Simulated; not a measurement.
Reactions of C7H12O2, SMILES `CC(=O)CC(=O)C(C)C`.

Calculated with an electronic-structure code (gas phase, PBE0-D4/def2-TZVP geometries, no zero-point term in ΔE). CCSD(T)/CBS adds triple-zeta CCSD(T) − MP2 to the extrapolated MP2 energy (def2 sets, frozen cores). This one scheme is used for every species. Elements past krypton have def2 core potentials. For Mg, Sb outer-core shells are correlated without core-valence functions, which leaves a few kJ/mol of doubt a bond. Each species was taken in one conformer, which may not be the lowest.

(1) Order these by ΔE at CCSD(T)/CBS, lowest first. (Best estimate.)
A. `CC(=O)CC(=O)C(C)C` + `CC=N` → `CC(=N)C(C)=O` + `CC(=O)C(C)C`
B. `CC(=O)CC(=O)C(C)C` + `[CH3][SbH][SiH3]` → `C[CH2][SbH][SiH3]` + `CCC(=O)CC(C)=O`
C. `CC(=O)CC(=O)C(C)C` + `[OH][MgH]` → `CC(C)[O][MgH]` + `CC(=O)CC=O`
D. `CC(=O)CC(=O)C(C)C` + CH₄ → `CCC(C)=O` + `CC(C)C=O`

Largest T1 diagnostic: 0.015, for `CC(=O)CC=O`.

## Answers

(1) A (-0.16 eV), B (+0.09 eV), D (+0.34 eV), C (+0.72 eV).

Wall times of runs on species here: PBE0-D4/def2-TZVP vibrational analysis (10 runs), 1.7 s to 3.7 min each. They ran on 2 to 4 threads of various Arm Neoverse and Intel Xeon processors (where recorded). Some shared hosts; development build.
